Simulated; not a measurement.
`[OH][InH][ZnH]` + `BS` → `B[S][ZnH]` + `[OH][InH2]` at 600 K and 1 bar (cleavage of the Zn–In bond).

Program: an electronic-structure code. Geometries: PBE0-D4/def2-TZVP. ΔE: electronic, gas phase. CCSD(T)/CBS adds triple-zeta CCSD(T) − MP2 to the extrapolated MP2 energy (def2 sets, frozen cores). This one scheme is used for every species. Elements past krypton have def2 core potentials. For In outer-core shells are correlated without core-valence functions, which leaves a few kJ/mol of doubt a bond. Scalar relativity is left out up to krypton. Each species was taken in one conformer, which may not be the lowest.

| species | CCSD(T)/CBS energy (Eh) | H − E (kJ/mol) | S (J/(mol·K)) |
| --- | --- | --- | --- |
| `[OH][InH][ZnH]` | -2045.17442 | 114.3 | 406.2 |
| `BS` | -424.38198 | 108.7 | 286.1 |
| `B[S][ZnH]` | -2202.78318 | 117.6 | 366.2 |
| `[OH][InH2]` | -266.78179 | 100.4 | 326.1 |

H − E and S are ideal-gas, rigid-rotor, harmonic terms from PBE0-D4/def2-TZVP, for one conformer and one mirror image of each species. 1 Eh = 2625.50 kJ/mol, R = 8.31446 J/(mol·K).

By hand: ΔE, ΔH, ΔS and ΔG.

ΔE = (-2202.78318) + (-266.78179) − (-2045.17442) − (-424.38198) = -0.00857 Eh = -22.5 kJ/mol. Δ(H − E) = 117.6 + 100.4 − 114.3 − 108.7 = -5.0, so ΔH = -27.5 kJ/mol. ΔS = 366.2 + 326.1 − 406.2 − 286.1 = 0.0 J/(mol·K). ΔG = -27.5 − 600 × (0.0)/1000 = -27.5 kJ/mol.

By hand: the equilibrium constant, and the temperature at which ΔG would vanish if ΔH and ΔS stayed fixed.

log₁₀ K = −ΔG/(RT ln 10) = 2.4. With ΔH or ΔS at zero there is no such temperature.

The number of gas molecules stays the same, so ΔS is small and ΔH decides. A doubt of 5 kJ/mol in ΔE shifts log₁₀ K by 0.4 here. Other conformers and mirror images would add mixing entropy, several J/(mol·K) or more a flexible species. These are equilibria of isolated gas molecules and say nothing of rates. Largest T1 diagnostic: 0.017 (customary marks: 0.02 for closed shells, 0.045 for open ones).

ΔS is within the doubt of such terms, so its sign, and with it that verdict, could turn.

Wall times of runs on species here (5 to 6 atoms): PBE0-D4/def2-TZVP relaxation (4 runs), 4.1 to 28 s each; PBE0-D4/def2-TZVP vibrational analysis (4 runs), 8 to 61 s each. They ran on 2 to 4 threads of AMD EPYC 7R13 or Arm Neoverse V1. The hosts were shared, so the times are rough. The program was a development build.
